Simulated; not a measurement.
Reactions of C₂H₅ClOSi (`C=C(Cl)O[SiH3]`).

Program: an electronic-structure code. Geometries: PBE0-D4/def2-TZVP. ΔE: electronic, gas phase. CCSD(T)/CBS is the MP2 limit (def2-TZVPP, def2-QZVPP) plus CCSD(T) − MP2 in def2-TZVPP, frozen cores. This one scheme is used for every species. Functionals use def2-TZVPP. B3LYP here is the variant with VWN-RPA as its local correlation; programs differ in this. Elements past krypton have def2 core potentials. For Sn outer-core shells are correlated without core-valence functions, which leaves a few kJ/mol of doubt a bond. Each species was taken in one conformer, which may not be the lowest.

```json
{"reaction": "`C=C(Cl)O[SiH3]` + `C=C` → `C=CC(=C)Cl` + `O[SiH3]`", "CCSD(T)/CBS(def2) (eV)": "-0.62"}
{"reaction": "`C=C(Cl)O[SiH3]` + `OC[SiH2]S` → `[SiH3]OC[SiH2]S` + `C=C(O)Cl`", "CCSD(T)/CBS(def2) (eV)": "0.00"}
{"reaction": "`C=C(Cl)O[SiH3]` + `CCB(O)S` → `CCB(S)O[SiH3]` + `C=C(O)Cl`", "CCSD(T)/CBS(def2) (eV)": "?"}
{"reaction": "`C=C(Cl)O[SiH3]` + `BC[SiH2]Cl` → `BC([SiH3])[SiH2]Cl` + `C=C(O)Cl`", "CCSD(T)/CBS(def2) (eV)": "?"}
{"reaction": "`C=C(Cl)O[SiH3]` + `[OH][SnH2][OH]` → `[OH][SnH2][O][SiH3]` + `C=C(O)Cl`", "CCSD(T)/CBS(def2) (eV)": "-0.18"}
{"reaction": "`C=C(Cl)O[SiH3]` + `[NH2][Sn][OH]` → `[NH2][Sn][O][SiH3]` + `C=C(O)Cl`", "CCSD(T)/CBS(def2) (eV)": "-0.24"}
{"reaction": "`C=C(Cl)O[SiH3]` + `C=C(O)F` → `C=C(F)O[SiH3]` + `C=C(O)Cl`", "CCSD(T)/CBS(def2) (eV)": "0.03"}
```

(1) Fill in the missing values. (Best estimate.)

Largest T1 diagnostic: 0.017, for `[NH2][Sn][OH]`.

Answers

(1) The program gave: `C=C(Cl)O[SiH3]` + `CCB(O)S` → `CCB(S)O[SiH3]` + `C=C(O)Cl`: +0.01 eV; `C=C(Cl)O[SiH3]` + `BC[SiH2]Cl` → `BC([SiH3])[SiH2]Cl` + `C=C(O)Cl`: +0.72 eV.

Wall-clock times of runs on species here (6 to 15 atoms): PBE0-D4/def2-TZVPP single point (17 runs), 0.5 to 6 s each on 2 to 4 threads, plus one NVIDIA H100 GPU for one of the runs; CCSD(T)/def2-TZVPP single point (17 runs), 2.7 s to 7.1 min each on 2 to 4 threads, plus one NVIDIA H100 GPU for one of the runs. They ran on various AMD EPYC, Arm Neoverse and Intel Xeon processors (where recorded). Some hosts and some GPUs were shared with other jobs. The program was a development build.
